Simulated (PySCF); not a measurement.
C6H6O. Atoms are numbered in the order given.

```xyz
13

C     -0.3961     2.8509     0.0000
C     -0.0845     1.6726     0.0000
C      0.2578     0.3056     0.0000
C     -0.3737    -0.8999     0.0000
C     -1.7626    -1.4025     0.0000
C      1.0048    -1.5085     0.0000
O      1.5737    -0.1587     0.0000
H     -0.6673     3.8906     0.0000
H     -1.9758    -2.0260     0.8864
H     -1.9758    -2.0260    -0.8864
H     -2.4730    -0.5625     0.0000
H      1.3141    -2.0578     0.9055
H      1.3141    -2.0578    -0.9055
```
Charge 0, spin multiplicity 1.

Geometry optimised at r2SCAN-D4/def2-SVP. This is a generated structure with no PubChem entry under its InChIKey; it may be hypothetical.

These are PySCF with PBE/pcSseg-1 values and carry that method's errors.

GIAO shieldings, no solvent; atoms alike by connectivity are averaged. δ = σ(ref) − σ: ¹³C against TMS (σ = 182.0 ppm); ¹⁷O against H2O (σ = 334.3 ppm); ¹H against TMS (σ = 31.49 ppm), references at their B3LYP-D3(BJ)/def2-TZVP geometries, non-relativistic.

Computed chemical shifts:
```tsv
nucleus	atoms	count	δ (ppm)
¹³C	C3	1	149.8
¹³C	C4	1	135.0
¹³C	C1	1	90.8
¹³C	C6	1	84.2
¹³C	C2	1	80.1
¹³C	C5	1	15.4
¹⁷O	O7	1	175.3
¹H	H12, H13	2	5.16
¹H	H8	1	3.54
¹H	H9, H10, H11	3	2.32
```
